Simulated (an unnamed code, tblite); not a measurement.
Removing and adding an electron: `c1c[se]c(-c2ccc(-c3ccc(-c4ccc(-c5ccc[se]5)[se]4)[se]3)[se]2)c1`. The state is a singlet with charge 0. Geometry: PBE-D4/def2-SVP. The unnamed code, gas phase; energy differences of separate SCF runs; the oxidised species was run as a doublet alone; the reduced species was run as a doublet alone.

Cartesian coordinates in Å:
```
C 0.780 4.498 -7.885
C 1.309 3.370 -8.477
Se 1.422 1.952 -7.266
C 0.682 3.103 -5.952
C 0.437 2.674 -4.597
C -0.105 3.421 -3.551
C -0.238 2.750 -2.313
C 0.188 1.421 -2.283
C 0.179 0.493 -1.190
C 0.602 -0.837 -1.159
C 0.467 -1.504 0.081
C -0.074 -0.755 1.126
C -0.332 -1.144 2.482
C -0.873 -0.390 3.523
C -1.011 -1.052 4.765
C -0.591 -2.381 4.803
C -0.605 -3.304 5.907
C -0.183 -4.630 5.948
C -0.328 -5.289 7.204
C -0.869 -4.514 8.209
Se -1.264 -2.787 7.612
Se 0.061 -2.898 3.098
Se -0.472 1.001 0.520
Se 0.838 0.923 -3.995
C 0.438 4.357 -6.509
H 0.635 5.438 -8.438
H 1.643 3.244 -9.515
H -0.409 4.469 -3.686
H -0.653 3.241 -1.420
H 1.016 -1.331 -2.051
H 0.769 -2.553 0.219
H -1.173 0.660 3.380
H -1.426 -0.553 5.654
H 0.235 -5.132 5.062
H -0.031 -6.335 7.364
H -1.072 -4.803 9.248
H 0.008 5.179 -5.920
```

The xTB rows come from tblite. Single mean-field runs in def2-TZVP are fitted with def2-universal-jkfit.

```
            level  −HOMO (eV)  vertical IE (eV)  −LUMO (eV)  vertical EA (eV)  HOMO–LUMO gap (eV)  IE − EA (eV)
         GFN1-xTB        9.96             11.53        8.49              6.91                1.47          4.62
         GFN2-xTB        9.62             11.11        8.23              6.79                1.39          4.32
 PBE-D4/def2-TZVP        4.49              5.99        3.04              1.66                1.45          4.33
BLYP-D4/def2-TZVP        4.28              5.83        2.85              1.52                1.43          4.31
PBE0-D4/def2-TZVP        5.19              6.19        2.53              1.61                2.65          4.58
```

 Raw xTB energy differences between charge states are shifted by several eV; the methods need an empirical correction for them. Sets without diffuse functions give affinities that are too small.

Wall time of the runs with 37 atoms in the input: BLYP-D4/def2-TZVP single point in the unnamed code (3 runs), 7 to 12 s each on one NVIDIA H100 GPU, with 2 threads; PBE-D4/def2-TZVP single point in the unnamed code (3 runs), 8 to 12 s each on one NVIDIA H100 GPU, with 2 threads; PBE0-D4/def2-TZVP single point in the unnamed code (3 runs), 6 to 33 s each on one NVIDIA H100 GPU, with 2 threads. They ran on 2 threads of AMD EPYC 7R13, plus one NVIDIA H100 GPU. The hosts and some GPUs were shared, and the unnamed code was a development build.
